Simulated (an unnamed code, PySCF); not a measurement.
Species: C₄H₅, net charge 0, doublet state. It need not be the lowest isomer of its formula. SMILES: [CH]1C(=C1)C
Geometry: optimised at B3LYP-D3(BJ)/def2-TZVP (unnamed code).

Wanted: atomisation energy (electronic, to ground-state atoms), in kcal/mol. Cores are frozen in the correlated levels unless marked. UHF or UKS for open shells. Spin-orbit coupling is left out. Non-relativistic. The coupled-cluster limit lacks core correlation, which all-electron functionals hold. CBS marks a two-point X^-3 extrapolation of the correlation energy; Hartree-Fock from the larger set. [CCSD(T)-MP2]/basis is that difference in the basis named.

```json
[
 {"level": "HF/cc-pVDZ", "program": "unnamed code", "atomisation energy (kcal/mol)": "633.3"},
 {"level": "HF/def2-TZVPD", "program": "PySCF", "atomisation energy (kcal/mol)": "644.9"},
 {"level": "HF/aug-cc-pVQZ", "program": "unnamed code", "atomisation energy (kcal/mol)": "646.8"},
 {"level": "revPBE-D3(BJ)/def2-TZVPD", "program": "unnamed code + dftd3", "atomisation energy (kcal/mol)": "882.9"}
]
```

Problem. Predict the RI-MP2/CBS(aug-cc-pVTZ,aug-cc-pVQZ)+[CCSD(T)-MP2]/aug-cc-pVTZ result (unnamed code).

Solution. 872.5 kcal/mol
